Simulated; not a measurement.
`[SH][AlH][SH]` + `NC[SiH3]` → `[SiH3]C[NH][AlH][SH]` + H₂S  (ligand exchange at the Al–S bond)

Computed with an electronic-structure code on PBE0-D4/def2-TZVP structures; ΔE is electronic, products minus reactants. CBS: MP2 limit from def2 TZ/QZ plus the TZ coupled-cluster correction, frozen cores. This one scheme is used for every species. DFT in def2-TZVPP. B3LYP here is the variant with VWN-RPA as its local correlation; programs differ in this. Each species was taken in one conformer, which may not be the lowest.

```json
{"level": "PBE-D4", "ΔE (kcal/mol)": "6.3", "difference from CCSD(T)/CBS": "0.7"}
{"level": "PBE0-D4", "ΔE (kcal/mol)": "6.9", "difference from CCSD(T)/CBS": "1.3"}
{"level": "B2PLYP", "ΔE (kcal/mol)": "5.5", "difference from CCSD(T)/CBS": "-0.1"}
{"level": "PBE", "ΔE (kcal/mol)": "7.3", "difference from CCSD(T)/CBS": "1.7"}
{"level": "r2SCAN", "ΔE (kcal/mol)": "6.6", "difference from CCSD(T)/CBS": "1.0"}
{"level": "B3LYP", "ΔE (kcal/mol)": "6.0", "difference from CCSD(T)/CBS": "0.4"}
{"level": "SCS-MP2/def2-TZVPP", "ΔE (kcal/mol)": "4.9", "difference from CCSD(T)/CBS": "-0.7"}
{"level": "CCSD(T)/def2-TZVPP", "ΔE (kcal/mol)": "5.0", "difference from CCSD(T)/CBS": "-0.6"}
{"level": "SCS-MP2/def2-QZVPP", "ΔE (kcal/mol)": "5.2", "difference from CCSD(T)/CBS": "-0.4"}
{"level": "HF/CBS(def2)", "ΔE (kcal/mol)": "7.0", "difference from CCSD(T)/CBS": "1.4"}
{"level": "CCSD(T)/CBS", "ΔE (kcal/mol)": "5.6", "difference from CCSD(T)/CBS": "0"}
```

Largest T1 diagnostic among the species: 0.012.

In def2-TZVPP, CCSD(T) changes the Hartree–Fock value by −2.4 kcal/mol (the triples alone add −0.2 kcal/mol) and MP2 changes it by −2.1 kcal/mol. The D4 term adds −1.5 kcal/mol with B3LYP and −1.0 kcal/mol with PBE0; it sums over pairs of atoms, weighted by their polarisabilities, and B3LYP, whose exchange is more repulsive, gets the larger term.

CCSD(T)/CBS has its own doubt, a few kJ/mol and more with outer-core shells, so smaller differences from it don't rank the levels.

Wall times of runs on species here (3 to 13 atoms): PBE-D4/def2-TZVPP single point (4 runs), 0.2 to 3.7 s each on 2 to 4 threads; CCSD(T)/def2-QZVPP single point (2 runs), 8 to 12 s each on 2 threads, plus one NVIDIA H100 GPU for one of the runs; MP2/def2-QZVPP single point (2 runs), 14 to 37 s each on 2 to 4 threads; PBE0-D4/def2-TZVP vibrational analysis (3 runs), 2.9 to 81 s each on 2 threads. They ran on Arm Neoverse V1 or Arm Neoverse V2 (where recorded). Some hosts and some GPUs were shared, so the times are rough. The program was a development build.
